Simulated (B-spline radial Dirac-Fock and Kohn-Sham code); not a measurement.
Compton profile of Fm³⁺

System: Fm³⁺, [Rn] 5f11.

Method: the impulse approximation on configuration-average Dirac-Fock orbitals. Computed with an atomic code on a B-spline grid. pz is in atomic units of momentum; subshell profiles are per electron, for a selection of subshells; open shells are spread over both j values by their weights.

| pz | J total | J 5s1/2 | J 5p3/2 | J 5d5/2 | J 6p3/2 |
| --- | --- | --- | --- | --- | --- |
| 0.81 | 8.494 | 0.172 | 0.146 | 0.125 | 0.295 |
| 1.1 | 7.729 | 0.152 | 0.143 | 0.125 | 0.202 |
| 1.6 | 6.563 | 0.113 | 0.131 | 0.122 | 0.0721 |
| 2.3 | 5.497 | 0.0651 | 0.100 | 0.108 | 0.0194 |
| 3.2 | 4.319 | 0.0311 | 0.0549 | 0.0755 | 0.0168 |
| 4.6 | 2.855 | 0.0224 | 0.0168 | 0.0278 | 0.00596 |
| 6.5 | 1.980 | 0.0168 | 0.0117 | 0.00663 | 0.00181 |
| 9.2 | 1.362 | 0.00444 | 0.00611 | 0.00530 | 0.00117 |
| 13 | 0.7931 | 0.00291 | 0.00138 | 0.00190 | 0.000226 |
| 18 | 0.4377 | 0.00109 | 0.00110 | 0.000449 | 0.000175 |
| 26 | 0.2029 | 0.000285 | 0.000218 | 0.000362 | 3.54e-05 |
| 37 | 0.08738 | 0.000172 | 8.99e-05 | 0.000121 | 1.38e-05 |
| 52 | 0.03544 | 2.61e-05 | 5.79e-05 | 1.93e-05 | 8.95e-06 |
| 74 | 0.01351 | 8.57e-06 | 1.54e-05 | 1.69e-06 | 2.38e-06 |

Question: What is the peak value J(0), and which subshell contributes most to it?

Answer: J(0) = 9.482. The 6p3/2 subshell gives the largest part, 16 %.

Mean momentum ⟨p⟩ by subshell (a.u.): 1s1/2 132, 2s1/2 46.8, 2p1/2 60.3, 2p3/2 45.6, 3s1/2 22.8, 3p1/2 27.1, 3p3/2 22.7, 3d3/2 27.3, 3d5/2 26.0, 4s1/2 12.3, 4p1/2 13.8, 4p3/2 12.1, 4d3/2 13.6, 4d5/2 13.1, 4f5/2 14.5, 4f7/2 14.3, 5s1/2 6.34, 5p1/2 6.84, 5p3/2 5.98, 5d3/2 6.15, 5d5/2 5.91, 5f5/2 4.95, 5f7/2 4.81, 6s1/2 2.68, 6p1/2 2.74, 6p3/2 2.24.
